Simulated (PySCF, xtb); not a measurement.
C₃H₅GeNO, SMILES [CH](=C)[Ge@H]1[O]C=[N]1. The values are those of a single conformer.

Harmonic wavenumbers (cm⁻¹) from GFN2-xTB in xtb 6.7.1 at its own minimum, in rising order: 21, 85, 132, 275, 335, 401, 445, 469, 522, 527, 636, 843, 911, 912, 975, 1007, 1168, 1216, 1239, 1386, 1574, 1641, 1775, 3007, 3047, 3066, 3092.

Task: What does PBE-D3(BJ)/def2-SVP (PySCF) give at its own minimum? (Estimate from the structure and the level; the computed values follow.)

Result: 85, 112, 158, 290, 414, 442, 493, 508, 564, 598, 705, 869, 951, 959, 964, 992, 1119, 1217, 1243, 1360, 1546, 1609, 2075, 3034, 3055, 3093, 3155. Paired by order, the mean absolute difference is 45 cm⁻¹ and the zero-point energies are 43.9 and 45.2 kcal/mol.
